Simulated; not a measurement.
The input (input.yaml):

```yaml
crystal:
  periodic: [false, false, false]
  atoms:
    - { symbol: Sn, position_ang: [-1.032632, 1.390977, -0.009012] }
    - { symbol: O, position_ang: [0.085376, -0.115173, -1.109894] }
    - { symbol: C, position_ang: [-0.480665, -1.30856, -1.655901] }
    - { symbol: H, position_ang: [-2.262945, 1.394113, -1.218402] }
    - { symbol: H, position_ang: [-0.132088, 2.839548, -0.035574] }
    - { symbol: H, position_ang: [-1.714326, 0.920145, 1.490397] }
    - { symbol: H, position_ang: [0.738491, -0.2285, -0.177079] }
    - { symbol: Si, position_ang: [1.455302, 0.002747, 1.634938] }
    - { symbol: H, position_ang: [-0.78833, -2.006569, -0.857265] }
    - { symbol: H, position_ang: [-1.357198, -1.051062, -2.268627] }
    - { symbol: H, position_ang: [0.265681, -1.800261, -2.298075] }
    - { symbol: H, position_ang: [2.898384, -0.413407, 1.522755] }
    - { symbol: H, position_ang: [1.492898, 1.325391, 2.358792] }
    - { symbol: H, position_ang: [0.831851, -0.949191, 2.622644] }
magnetization:
  spin_polarized: true
basis:
  gaussian: { orbitals: def2-SVP }
hamiltonian:
  xc: b3lyp
  dispersion: d4
phonons: {}
```

Run as:

```bash
$ dft run input.yaml --threads 4 --pin off --max-ram 5120MiB --backend cpu --events-out ev --progress --plain --runs-dir out
```

Hardware: 4 threads of Arm Neoverse N1, with other jobs on the host.

Problem. Roughly how long does this run take, and how much memory?

Solution. 5 min, with a peak of 0.45 GiB, for 0 ionic steps.
